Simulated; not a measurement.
Values are calculated unless marked as measured or tabulated.
Correlation energies from several functionals, in hartree. Species: No [Rn] 5f14 7s2; Hs2+ [Rn] 5f14 6d5 7s1; Mg2+ [Ne]; Xe [Xe]; Rn [Rn]. Level of theory: non-relativistic Kohn-Sham, PBE, spin-polarised, spherical densities, point nucleus (a radial shooting solver on a logarithmic mesh with Libxc functionals). Every spin shell is full or empty, so the densities are truly spherical. Functionals are evaluated on that one density, not self-consistently.

functional	No	Hs2+	Mg2+	Xe	Rn
PW92	-10.973	-11.560	-0.81757	-5.1784	-8.9914
Chachiyo	-10.863	-11.443	-0.80223	-5.1111	-8.8947
PBE	-6.6148	-6.9925	-0.37381	-2.9169	-5.3235
PBEsol	-7.3622	-7.7721	-0.44008	-3.2957	-5.9524
P86	-7.4052	-7.8109	-0.41787	-3.3082	-5.9824
PW91	-7.0723	-7.4766	-0.41169	-3.1476	-5.7063
OP (B88)	-5.5653	-5.8077	-0.41217	-2.6664	-4.5787
TPSS	-6.6121	-6.9820	-0.37715	-2.9189	-5.3212
SCAN	-6.6891	-7.0475	-0.36468	-2.9061	-5.3452

Time and hardware: 5 timed runs behind this took 0.17 to 0.54 s of wall time each (median 0.43 s), on one thread (processor not recorded).
